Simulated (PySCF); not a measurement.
C3H3, charge +1, singlet, geometry from GFN2-xTB (a state made from the parent by changing its charge), with bond 4-3 at 2.0 times its length; CAMB3LYP/6-31G (PySCF).

Here is a job for PySCF.
```python
from pyscf import gto, scf, dft

mol = gto.M(
    atom='''
C     1.458544   -0.060430    0.176637
C     0.330577    0.061365   -0.215420
C    -1.073881    0.003498    0.009463
H    -1.816243   -1.540831   -1.377811
H    -1.411847   -0.290028    1.015138
H    -1.434533    1.032095   -0.155048
''',
    basis='6-31g',
    charge=1,
    spin=0,
    verbose=4,
)

mf = dft.RKS(mol)
mf.xc = 'camb3lyp'
mf.diis_space = 2
mf.kernel()
```

It wrote (shortened):

```
PySCF version 2.14.0

[INPUT] verbose = 4
[INPUT] num. atoms = 6
[INPUT] num. electrons = 20
[INPUT] charge = 1
[INPUT] spin (= nelec alpha-beta = 2S) = 0
[INPUT] symmetry False subgroup None
[INPUT] Mole.unit = angstrom
[INPUT] Symbol           X                Y                Z      unit          X                Y                Z       unit  Magmom
[...]
nuclear repulsion = 51.661209713158
number of shells = 21
number of NR pGTOs = 78
number of NR cGTOs = 33
basis = 6-31g
ecp = {}

******** <class 'pyscf.dft.rks.RKS'> ********
method = RKS
initial guess = minao
damping factor = 0
level_shift factor = 0
DIIS = <class 'pyscf.scf.diis.CDIIS'>
diis_start_cycle = 1
diis_space = 2
diis_damp = 0
SCF conv_tol = 1e-09
SCF conv_tol_grad = None
SCF max_cycles = 50
direct_scf = True
direct_scf_tol = 1e-13
XC library pyscf.dft.libxc version 7.1.2
    S. Lehtola, C. Steigemann, M. J. T. Oliveira, and M. A. L. Marques,  SoftwareX 7, 1–5 (2018)
XC functionals = camb3lyp
    T. Yanai, D. P. Tew, and N. C. Handy,  Chem. Phys. Lett. 393, 51 (2004)
radial grids:
    Treutler-Ahlrichs [JCP 102, 346 (1995); DOI:10.1063/1.469408] (M4) radial grids

becke partition: Becke, JCP 88, 2547 (1988); DOI:10.1063/1.454033
pruning grids: <function nwchem_prune>
grids dens level: 3
symmetrized grids: False
atomic radii adjust function: <function treutler_atomic_radii_adjust>
small_rho_cutoff = 0
Set gradient conv threshold to 3.16228e-05
Initial guess from minao.
tot grids = 71784
init E= -115.917427102518
[...]
cycle= 1 E= -115.102413111159  delta_E= 0.815  |g|= 0.489  |ddm|= 2.33
[...]
cycle= 2 E= -113.613570567682  delta_E= 1.49  |g|= 1.63  |ddm|= 2.32
[...]
cycle= 3 E= -115.211299726319  delta_E= -1.6  |g|= 0.221  |ddm|= 2.28
[...]
cycle= 4 E= -115.21462555185  delta_E= -0.00333  |g|= 0.297  |ddm|= 0.785
[...]
cycle= 5 E= -115.248921074254  delta_E= -0.0343  |g|= 0.0554  |ddm|= 0.323
[...]
cycle= 6 E= -115.249782850066  delta_E= -0.000862  |g|= 0.0509  |ddm|= 0.191
[...]
cycle= 7 E= -115.250864628146  delta_E= -0.00108  |g|= 0.023  |ddm|= 0.0723
[...]
cycle= 8 E= -115.250925087754  delta_E= -6.05e-05  |g|= 0.0305  |ddm|= 0.0593
[...]
cycle= 9 E= -115.251240045743  delta_E= -0.000315  |g|= 0.0185  |ddm|= 0.0551
[...]
cycle= 10 E= -115.25150120538  delta_E= -0.000261  |g|= 0.014  |ddm|= 0.0397
[...]
cycle= 11 E= -115.251591140958  delta_E= -8.99e-05  |g|= 0.0156  |ddm|= 0.0286
[...]
cycle= 12 E= -115.251697379444  delta_E= -0.000106  |g|= 0.0132  |ddm|= 0.0325
[...]
[...]
[...]
cycle= 23 E= -115.252321322704  delta_E= -2.43e-05  |g|= 0.00235  |ddm|= 0.00966
[...]
cycle= 24 E= -115.252343254329  delta_E= -2.19e-05  |g|= 0.00232  |ddm|= 0.00984
[...]
cycle= 25 E= -115.252354910598  delta_E= -1.17e-05  |g|= 0.00192  |ddm|= 0.00556
[...]
cycle= 26 E= -115.252371421186  delta_E= -1.65e-05  |g|= 0.00175  |ddm|= 0.00868
[...]
cycle= 27 E= -115.252381951601  delta_E= -1.05e-05  |g|= 0.00182  |ddm|= 0.00644
[...]
cycle= 28 E= -115.252388935755  delta_E= -6.98e-06  |g|= 0.00141  |ddm|= 0.0043
[...]
cycle= 29 E= -115.25239923192  delta_E= -1.03e-05  |g|= 0.00137  |ddm|= 0.00726
[...]
cycle= 30 E= -115.25240374176  delta_E= -4.51e-06  |g|= 0.00126  |ddm|= 0.00363
[...]
cycle= 31 E= -115.252408991101  delta_E= -5.25e-06  |g|= 0.00114  |ddm|= 0.00448
[...]
cycle= 32 E= -115.252413011906  delta_E= -4.02e-06  |g|= 0.000957  |ddm|= 0.00365
[...]
cycle= 33 E= -115.252418305537  delta_E= -5.29e-06  |g|= 0.000991  |ddm|= 0.00561
[...]
cycle= 34 E= -115.252419229196  delta_E= -9.24e-07  |g|= 0.00084  |ddm|= 0.00128
[...]
cycle= 35 E= -115.252422125362  delta_E= -2.9e-06  |g|= 0.00074  |ddm|= 0.00356
[...]
cycle= 36 E= -115.252424173922  delta_E= -2.05e-06  |g|= 0.000648  |ddm|= 0.0028
[...]
cycle= 37 E= -115.252426152769  delta_E= -1.98e-06  |g|= 0.000701  |ddm|= 0.00317
[...]
cycle= 38 E= -115.252426776523  delta_E= -6.24e-07  |g|= 0.000538  |ddm|= 0.00106
[...]
cycle= 39 E= -115.252428140723  delta_E= -1.36e-06  |g|= 0.000504  |ddm|= 0.00251
[...]
cycle= 40 E= -115.252429032597  delta_E= -8.92e-07  |g|= 0.000464  |ddm|= 0.00186
[...]
cycle= 41 E= -115.25242967801  delta_E= -6.45e-07  |g|= 0.000445  |ddm|= 0.00152
[...]
cycle= 42 E= -115.252430208573  delta_E= -5.31e-07  |g|= 0.000357  |ddm|= 0.00128
[...]
cycle= 43 E= -115.252430923833  delta_E= -7.15e-07  |g|= 0.00036  |ddm|= 0.00202
[...]
cycle= 44 E= -115.252431095612  delta_E= -1.72e-07  |g|= 0.00032  |ddm|= 0.0006
[...]
cycle= 45 E= -115.252431469653  delta_E= -3.74e-07  |g|= 0.000277  |ddm|= 0.00125
[...]
cycle= 46 E= -115.252431737827  delta_E= -2.68e-07  |g|= 0.000238  |ddm|= 0.000984
[...]
cycle= 47 E= -115.252432045699  delta_E= -3.08e-07  |g|= 0.000257  |ddm|= 0.00133
[...]
cycle= 48 E= -115.252432101056  delta_E= -5.54e-08  |g|= 0.000202  |ddm|= 0.000297
[...]
cycle= 49 E= -115.252432283419  delta_E= -1.82e-07  |g|= 0.000183  |ddm|= 0.000908
[...]
cycle= 50 E= -115.252432412795  delta_E= -1.29e-07  |g|= 0.000165  |ddm|= 0.000726
SCF not converged.
SCF energy = -115.252432412795
```

The run did not converge; its last values are not results.
